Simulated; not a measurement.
The same path of F2GeH2O + H4Si (11 atoms, charge 0, multiplicity 1) was run twice with different band settings. Lost on the way: Ge1–O2, Si7–H11. Made: Ge1–Si7, O2–H11.

Level of theory: RKS B3LYP-D4/def2-SVP.

Relaxed end points:

```xyz
11
Properties=species:S:1:pos:R:3
Ge -0.370 0.520 -0.105
O -0.783 0.686 1.587
H -0.251 0.120 2.168
F 1.284 0.970 -0.357
H -1.312 1.319 -0.992
F -0.386 -1.166 -0.532
Si 1.575 -2.672 1.362
H 0.572 -3.661 0.888
H 2.321 -2.068 0.228
H 2.527 -3.331 2.300
H 0.879 -1.586 2.119
```

```xyz
11
Properties=species:S:1:pos:R:3
Ge 0.543 -0.099 -0.197
O -0.501 -0.560 2.368
H -1.260 -0.747 1.792
F 0.867 -0.002 -1.915
H 0.694 1.339 0.326
F -1.189 -0.455 -0.194
Si 1.687 -1.985 0.718
H 0.681 -3.060 0.940
H 2.726 -2.466 -0.237
H 2.330 -1.597 2.003
H -0.522 -1.235 3.059
```

Common settings: spring 5.0 eV/Å²; optimiser quadratic models (default); start path through a guess of the saddle point; force threshold 0.05 eV/Å; iteration limit 60; end points relaxed.

| run | movable images | climbing image |
| --- | --- | --- |
| 1 | 5 | yes |
| 2 | 6 | no |

Task: What does each run give, and how far can it be trusted?

Result: Run 1: converged after 26 iterations, highest image 2.530 eV above the first end. Neighbouring images differ by up to 2.3 eV, so the band resolves the path poorly. A vibrational analysis at the climbing image gives one clearly imaginary mode, 1451i cm⁻¹, and a faint second one (27i cm⁻¹) that may be numerical noise or a soft torsion: probably a first-order saddle point.
Run 2: converged after 39 iterations, highest image 1.251 eV above the first end. No image climbed, so the highest image needn't sit at the top of the path.
The orbitals stay closed-shell, which can raise the energy where a bond breaks towards radicals; this wasn't checked here.

Wall times: B3LYP-D4/def2-SVP relaxation (11 atoms), 26 s; B3LYP-D4/def2-SVP vibrational analysis, 93 s; B3LYP-D4/def2-SVP path search (2 runs, 11 atoms), 4.3 to 8.2 min each. They ran on 4 threads of Arm Neoverse V2. Launch command: `dft run input.yaml --threads 4 --pin off --max-ram 5120MiB --backend cpu --events-out ev --progress --plain --runs-dir out`. Each time covers all that its run computed. The hosts were shared, so the times are rough. The program was a development build.
